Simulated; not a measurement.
Ideal-gas functions of C$_{3}$H$_{4}$FSi (`[C]#C[SiH](C)F`) radical at 500 K and 1 bar, from a frequency run at PBE0-D4/def2-TZVP.

Molar mass 87.15 g/mol, point group C1 (symmetry number 1), electronic degeneracy 2, moments of inertia 83.235, 165.303, 222.747 u Å². Harmonic wavenumbers (cm⁻¹, unscaled): 111, 134, 159, 233, 295, 335, 607, 689, 736, 771, 843, 893, 927, 1281, 1441, 1443, 2161, 2252, 3054, 3141, 3147.

Use S(trans) = R[1.5 ln M + 2.5 ln T − 1.1517]; rotational temperatures θ = 24.2544 K / I; S(rot) = R[ln(√π/σ · √(T³/θAθBθC)) + 1.5]; for each mode x = 1.438777 ν̃/T, S = R[x/(eˣ − 1) − ln(1 − e⁻ˣ)] and H = RT x/(eˣ − 1); 1 cm⁻¹ = 0.0119627 kJ/mol; R = 8.31446 J/(mol·K).

Question: By hand: the entropy, in J/(mol·K).

Answer: Translation 175.3. Rotation: θ = 0.2914, 0.1467, 0.1089 K, giving 117.1. Vibration, mode by mode: 17.84, 16.29, 14.89, 11.79, 9.92, 8.93, 4.66, 3.86, 3.47, 3.21, 2.73, 2.43, 2.25, 1.00, 0.69, 0.68, 0.12, 0.10, 0.01, 0.01, 0.01, in all 104.9. Electronic 5.8. Sum 403.1 J/(mol·K).

Question: By hand: H − E and G − E in kJ/mol, counted from the electronic energy.

Answer: Zero-point energy ½ × 24653 × 0.0119627 = 147.5; thermal vibration 27.2; translation, rotation and pV give 4 RT = 16.6. H − E = 191.3 kJ/mol, and G − E = 191.3 − 500 × 403.1/1000 = -10.2 kJ/mol.

Vibration gives 26 % of the entropy, 34.1 J/(mol·K) of it from the modes under 150 cm⁻¹: soft modes count most, and the harmonic formula is weakest for them. The sum counts one conformer and one mirror image; others add a mixing term.

Wall-clock times of runs on this molecule (9 atoms): PBE0-D4/def2-TZVP relaxation, 25 s; PBE0-D4/def2-TZVP vibrational analysis, 68 s. They ran on 4 threads of Intel Xeon Platinum 8581C. The hosts were shared, and the program was a development build.
